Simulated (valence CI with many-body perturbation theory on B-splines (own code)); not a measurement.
## Rf: electric-dipole lines

Level of theory: relativistic CI+MBPT: four valence electrons over a frozen Dirac-Fock core [Rn] 5f14, radial functions for each j: 7 s, 7 p, 8 d, 6 f, 4 g, 1 h, with the one-electron correlation potential Σ1 (screened to all orders), the two-electron term Σ2, the three-electron term Σ3, Breit, model QED; selected single and double excitations, second order for the rest, scaled by the run's own slope (own B-spline code, finite nucleus).

With an open or low-lying d shell, typical errors are a few hundred cm⁻¹, and configurations can be misplaced against each other by 1,000 to 3,000. Among the levels kept, up to 440 cm⁻¹ of a level comes from second order outside the variational space, and about a tenth of that is noise between levels of different J, which matters for small intervals.

Lines 101 to 150 of 496 in falling wavelength, among levels below 42760 cm⁻¹, chosen from the strongest by gf and those to the six lowest levels. Wavelengths and rates use the calculated energies, so an error of 400 cm⁻¹ moves a line at 1257 nm by 5 % and its rate by three times that or more. Electric multipoles are in the length gauge, E1 and E2 with the static RPA response of the core. Weak lines are less certain than strong ones. Lines between different terms over intervals too small for the method are left out, as are lines whose strength nearly cancels. The highest levels of a list are the least certain.

Names give the largest LS component (configuration and term), which can be under half, so a name can repeat, a term be missing and a line seem to break the LS rules; names also repeat where a configuration has a term twice. Letters in brackets count levels of one name in rising energy.

| λ vac (nm) | Upper | Lower | A (s⁻¹) | log gf | Branch % |
| --- | --- | --- | --- | --- | --- |
| 1257 | 6d²7s7p ³F°_3 | 6d³7s ⁵P_2 [b] | 2.93e+05 | -1.31 | 0.1 |
| 1248 | 6d7s²8p ³F°_2 | 6d³7s ⁵P_2 [a] | 1.02e+06 | -0.92 | 6.1 |
| 1244 | 6d²7s7p ⁵D°_2 [b] | 6d³7s ⁵P_3 | 4.73e+05 | -1.26 | 1.4 |
| 1243 | 6d7s²7p ³D°_2 | 6d²7s² ³P_2 [a] | 1.54e+05 | -1.75 | 4.3 |
| 1224 | 6d²7s7p ⁵S°_2 [a] | 6d³7s ⁵P_1 | 1.15e+06 | -0.89 | 8.1 |
| 1221 | 6d7s²7p ¹P°_1 | 6d²7s² ¹S_0 | 5.06e+05 | -1.47 | 1.7 |
| 1219 | 6d7s²8p ³P°_1 | 6d7s²8s ³D_1 | 7.44e+06 | -0.30 | 39.0 |
| 1207 | 6d²7s7p ⁵F°_3 [b] | 6d³7s ⁵F_3 | 9.49e+05 | -0.84 | 3.2 |
| 1203 | 6d²7s7p ³F°_3 | 6d³7s ³G_4 | 4.25e+05 | -1.19 | 0.2 |
| 1202 | 6d²7s7p ³D°_1 [a] | 6d³7s ⁵P_1 | 5.34e+05 | -1.46 | 1.1 |
| 1200 | 6d7s²8p ³P°_0 | 6d7s²8s ³D_1 | 1.25e+07 | -0.57 | 71.0 |
| 1198 | 6d²7s7p ³G°_3 [b] | 6d7s²8s ³D_2 | 5.62e+06 | -0.07 | 3.3 |
| 1196 | 6d²7s7p ⁵G°_5 [b] | 6d³7s ⁵F_5 | 1.39e+06 | -0.48 | 21.1 |
| 1183 | 6d²7s7p ⁵S°_2 [a] | 6d³7s ⁵P_2 [a] | 5.07e+05 | -1.27 | 3.6 |
| 1181 | 6d²7s7p ⁵F°_5 | 6d³7s ³G_4 | 1.19e+05 | -1.56 | 1.1 |
| 1162 | 6d²7s7p ³D°_1 [a] | 6d³7s ⁵P_2 [a] | 6.00e+05 | -1.44 | 1.3 |
| 1145 | 6d²7s7p ⁵S°_2 [b] | 6d³7s ³G_3 | 1.03e+06 | -0.99 | 1.8 |
| 1144 | 6d²7s7p ³F°_2 [b] | 6d³7s ⁵P_3 | 5.31e+05 | -1.28 | 0.2 |
| 1143 | 6d7s²8s ¹D_2 | 6d²7s7p ⁵F°_2 | 2.89e+05 | -1.55 | 0.4 |
| 1136 | 6d7s²8s ¹D_2 | 6d7s²7p ¹P°_1 | 2.41e+06 | -0.63 | 3.2 |
| 1130 | 6d7s²7p ³P°_2 [b] | 6d²7s² ³P_2 [b] | 1.56e+06 | -0.83 | 42.8 |
| 1130 | 6d²7s7p ³D°_1 [b] | 7s²7p² ³P_1 | 6.76e+05 | -1.41 | 0.3 |
| 1127 | 6d²7s7p ⁵P°_1 [b] | 6d³7s ⁵P_2 [b] | 6.43e+05 | -1.44 | 0.4 |
| 1126 | 6d²7s7p ⁵D°_2 [b] | 6d7s²8s ³D_2 | 9.78e+05 | -1.03 | 3.0 |
| 1115 | 6d6f7s² ³G°_4 | 6d³7s ³H_5 [a] | 5.84e+05 | -1.01 | 2.3 |
| 1105 | 6d7s²7p ³D°_1 | 6d²7s² ³F_2 | 1.74e+06 | -1.02 | 98.3 |
| 1084 | 6d7s²8p ³D°_2 | 6d³7s ⁵P_1 | 6.27e+05 | -1.26 | 3.3 |
| 1080 | 6d7s²7p ³P°_1 | 6d²7s² ³P_1 | 1.03e+06 | -1.27 | 22.4 |
| 1080 | 6d²7s7p ³G°_3 [a] | 6d³7s ⁵F_4 | 2.32e+06 | -0.55 | 12.3 |
| 1077 | 6d²7s7p ⁵P°_2 | 6d³7s ³G_3 | 3.33e+05 | -1.54 | 1.1 |
| 1073 | 6d²7s7p ³G°_3 [c] | 6d³7s ³G_4 | 3.72e+06 | -0.35 | 4.8 |
| 1062 | 6d²7s7p ⁵D°_2 [b] | 6d7s²8s ³D_1 | 7.21e+05 | -1.21 | 2.2 |
| 1054 | 6d²7s7p ³H°_4 | 6d³7s ⁵F_5 | 3.35e+05 | -1.30 | 7.7 |
| 1048 | 6d7s²8p ³P°_1 | 6d³7s ⁵P_1 | 7.73e+05 | -1.42 | 4.0 |
| 1044 | 6d7s²8p ³F°_3 | 6d³7s ⁵P_2 [a] | 4.58e+05 | -1.28 | 0.6 |
| 1039 | 6d²7s7p ⁵D°_2 [a] | 6d³7s ⁵F_3 | 3.99e+06 | -0.49 | 11.8 |
| 1037 | 6d7s²7p ³P°_0 | 6d²7s² ³P_1 | 3.89e+06 | -1.20 | 100.0 |
| 1034 | 6d²7s7p ⁵D°_1 [a] | 6d³7s ⁵F_2 | 2.53e+06 | -0.91 | 16.5 |
| 1033 | 6d²7s7p ³D°_2 | 6d³7s ⁵F_2 | 6.17e+05 | -1.31 | 1.9 |
| 1031 | 6d7s²7d ¹P_1 | 6d7s²7p ¹P°_1 | 9.44e+05 | -1.35 | 1.4 |
| 1030 | 6d²7s7p ⁵S°_2 [b] | 6d³7s ⁵P_3 | 7.02e+05 | -1.25 | 1.2 |
| 1022 | 6d²7s7p ⁵D°_0 [a] | 6d³7s ⁵F_1 | 4.76e+06 | -1.13 | 91.0 |
| 1012 | 6d²7s² ³P_2 [b] | 6d7s²7p ³F°_2 | 3.54e+03 | -3.56 | 97.2 |
| 988.6 | 6d²7s7p ³F°_2 [b] | 6d7s²8s ³D_1 | 5.27e+05 | -1.41 | 0.2 |
| 986.8 | 6d²7s7p ³D°_1 [b] | 6d7s²8s ³D_2 | 1.04e+06 | -1.34 | 0.4 |
| 977.1 | 6d7s²8s ³D_3 [a] | 6d7s²7p ¹F°_3 | 1.47e+06 | -0.83 | 4.5 |
| 976.0 | 6d7s²7p ³P°_1 | 6d²7s² ³P_2 [a] | 2.63e+06 | -0.95 | 57.5 |
| 974.1 | 6d²7s7p ⁵P°_2 | 6d³7s ⁵P_3 | 1.39e+06 | -1.00 | 4.6 |
| 973.9 | 6d²7s7p ⁵D°_3 | 6d³7s ⁵F_4 | 3.18e+06 | -0.50 | 28.1 |
| 967.8 | 6d²7s7p ⁵P°_3 | 6d³7s ³G_4 | 8.36e+05 | -1.09 | 3.6 |

Q: How does gf follow from A for the line at 977.1 nm?

A: gf = 1.4992 × (2J+1)_upper × A / σ², with σ = 10234 cm⁻¹ and 2J+1 = 7: gf = 0.147.

The run behind this took 17 min on one thread of Intel Xeon at 2.3 GHz. The host was shared with other jobs, which can slow a run.
